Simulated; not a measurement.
Question: The mean radii <r> (bohr) of the occupied orbitals of an atom or ion are listed with their occupations. Method: scalar-relativistic Kohn-Sham, BP86, spin-polarised, spherical densities, finite nucleus; Fermi nuclear charge, rms radius of each element as measured or else 0.836 A^(1/3) + 0.57 fm; computed with a radial shooting solver on a logarithmic mesh with Libxc functionals.

orbital  occ.      <r>
1s          2  0.01554
2s          2  0.06539
2p          6  0.05967
3s          2   0.1687
3p          6   0.1711
3d         10   0.1551
4s          2   0.3701
4p          6   0.3954
4d         10   0.4143
4f         14   0.4289
5s          2   0.8089
5p          6   0.9192
5d         10    1.156
6s          2    1.878

Name the element and its charge. Open shells, if any, are filled with parallel spins first.

Answer: Z = 84, polonium, charge +4: Po4+ in [Hg]. The 1s radius gives Z: for a bare nucleus <r> = (2 gamma + 1)/(2Z) with gamma = sqrt(1 - (Z/c)^2), 0.01536 bohr for Z = 84, and screening makes it slightly larger (0.01554 here). The occupations add up to 80, and the charge is Z minus that.

The run behind this took 0.37 s on one thread of Intel Xeon Platinum 8488C. The host was shared with other jobs, which can slow a run.
